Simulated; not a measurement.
Results of a calculation; reference values are marked as such.
All-electron atom: Cu XIII in [He] 2s2 2p(1/2: 2, 3/2: 3) 3s2 3p6 (not the ground configuration). Code: a radial shooting solver on a logarithmic mesh with Libxc functionals. Model: Dirac Kohn-Sham, relativistic LDA (MacDonald-Vosko exchange, VWN5 correlation), spin-unpolarised, spherical densities, finite nucleus; Fermi nuclear charge, rms radius 3.8823 fm.

Radial electron density D(r) = 4 pi r^2 rho(r):

| r (bohr) | D(r) (e/bohr) |
|---|---|
| 0.002422 | 1.218 |
| 0.00303 | 1.821 |
| 0.003791 | 2.700 |
| 0.004743 | 3.959 |
| 0.005934 | 5.725 |
| 0.007423 | 8.138 |
| 0.009287 | 11.32 |
| 0.01162 | 15.33 |
| 0.01454 | 20.08 |
| 0.01819 | 25.24 |
| 0.02275 | 30.15 |
| 0.02846 | 33.86 |
| 0.03561 | 35.39 |
| 0.04455 | 34.24 |
| 0.05574 | 31.06 |
| 0.07029 | 27.85 |
| 0.08794 | 27.50 |
| 0.11 | 30.87 |
| 0.1376 | 35.47 |
| 0.1722 | 36.16 |
| 0.2154 | 29.76 |
| 0.2695 | 19.51 |
| 0.3372 | 13.11 |
| 0.4218 | 13.97 |
| 0.5278 | 16.60 |
| 0.6603 | 14.19 |
| 0.826 | 7.683 |
| 1.033 | 2.461 |
| 1.293 | 0.4257 |
| 1.617 | 0.03511 |
| 2.024 | 0.001173 |

D(r) has 3 maxima, at r = 0.0362, 0.159, 0.541 bohr, and minima at 0.0805, 0.362 bohr, inside which lie 2.15, 9.32 electrons.

Run time: the run behind this took 0.07 s of wall time on one thread (processor not recorded).
